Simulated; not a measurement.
Results of a calculation; reference values are marked as such.
The fluorine ion F4+, 5 electrons, occupied as [He] 2s2 2p0.75 3s0.25 (fractional occupations, a model configuration).

Code: a radial shooting solver on a logarithmic mesh with Libxc functionals. Model: scalar-relativistic Kohn-Sham, exchange-only PBE, spin-polarised, spherical densities, finite nucleus; open shells are filled with parallel spins first; Fermi nuclear charge, rms radius 2.8976 fm.

Energy parts (Ry):
part                  energy
total             -183.15028
kinetic            183.49818
electron-nucleus  -400.26771
Hartree             48.35881
exchange           -14.73956

Orbitals (lengths in bohr, moments of r in powers of bohr; <r^-3> diverges for s and p1/2; r(max) is where P^2 peaks):
orbital  occ.  eigenvalue (Ry)  <r^-3>     <r>  r(max)   <1/r>
1s up       1        -57.52507       -  0.1759  0.1143   8.643
1s down     1        -57.43448       -  0.1756  0.1142   8.652
2s up       1         -8.83878       -  0.8300  0.6915   1.766
2s down     1         -8.60460       -  0.8368  0.6955   1.748
2p up    0.75         -7.59953   14.23  0.7598  0.5871   1.686
2p down     0         -7.35158   14.04  0.7677  0.5919   1.673
3s up    0.25         -3.01422       -   2.195   2.028  0.6519
3p up       0         -2.68473   2.852   2.237   2.055  0.6181
3d up       0         -2.33238  0.3668   2.080   1.748  0.5717

The highest occupied level is 3s up at -41.011 eV. The configuration is held as typed, so some empty levels lie below it. The electron density at the nucleus is 479.9 e/bohr^3 (large components only). Spin moment in Bohr magnetons: 1.

Timing: the run behind this took 0.14 s on one thread (processor not recorded).
